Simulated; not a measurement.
Cn, 112 electrons, occupied as [Rn] 5f14 6d10 7s2 (a chosen configuration; the ground configuration is not known). Method: scalar-relativistic Kohn-Sham, exchange-only r2SCAN, spin-polarised, spherical densities, finite nucleus; meta-GGA in the generalised Kohn-Sham scheme; Fermi nuclear charge, rms radius 6.07 fm (estimated from 0.836 A^(1/3) + 0.57 fm); computed with a radial shooting solver on a logarithmic mesh with Libxc functionals.

Local quantities along the radius. ELF = 1/(1 + alpha^2) is the electron localisation function; alpha = (tau - tau_W)/tau_unif compares the Pauli kinetic energy density with that of the uniform gas (summed over spins). tau is taken from the large components.

r (bohr)    ELF    alpha
0.001328  0.999  0.02337
0.001546  0.999  0.02746
0.001814  0.999  0.03306
0.002112  0.998  0.04013
0.002478  0.997  0.05023
0.002885  0.996  0.06357
0.003386  0.993  0.08360
0.003941  0.988   0.1115
0.004588  0.977   0.1529
0.005385  0.954   0.2199
0.006268  0.908   0.3190
0.007356  0.813   0.4802
0.008564  0.668   0.7053
0.01005   0.495    1.011
0.0117    0.375    1.290
0.01362   0.333    1.415
0.01598   0.375    1.291
0.01861   0.486    1.029
0.02184   0.626   0.7726
0.02542   0.722   0.6208
0.02983   0.756   0.5680
0.03473   0.718   0.6260
0.04043   0.600   0.8173
0.04744   0.429    1.154
0.05523   0.347    1.371
0.06481   0.414    1.191
0.07546   0.571   0.8676
0.08855   0.685   0.6782
0.1031    0.674   0.6959
0.12      0.529   0.9439
0.1408    0.354    1.351
0.1639    0.378    1.284
0.1924    0.575   0.8603
0.224     0.696   0.6604
0.2628    0.664   0.7111
0.306     0.467    1.068
0.3562    0.291    1.559
0.418     0.401    1.222
0.4866    0.609   0.8009
0.5711    0.647   0.7388
0.6648    0.563   0.8817
0.7802    0.457    1.091
0.9083    0.436    1.137
1.057     0.494    1.013
1.241     0.550   0.9046
1.445     0.554   0.8965
1.695     0.529   0.9442
1.973     0.500   0.9994
2.316     0.467    1.069
2.696     0.414    1.189
3.139     0.329    1.429
3.683     0.210    1.937
4.288     0.104    2.930
5.032     0.035    5.249
5.858     0.009    10.67
6.874     0.001    27.10
8.003     0.000    80.03

On this mesh the ELF has minima near r = 0.014, 0.055, 0.14, 0.36, 0.91 bohr, which separate the shells, and maxima near 0.030 (0.76), 0.089 (0.68), 0.22 (0.70), 0.57 (0.65), 1.4 (0.55).

The run behind this needed 0.4 s of wall time on one thread (processor not recorded).
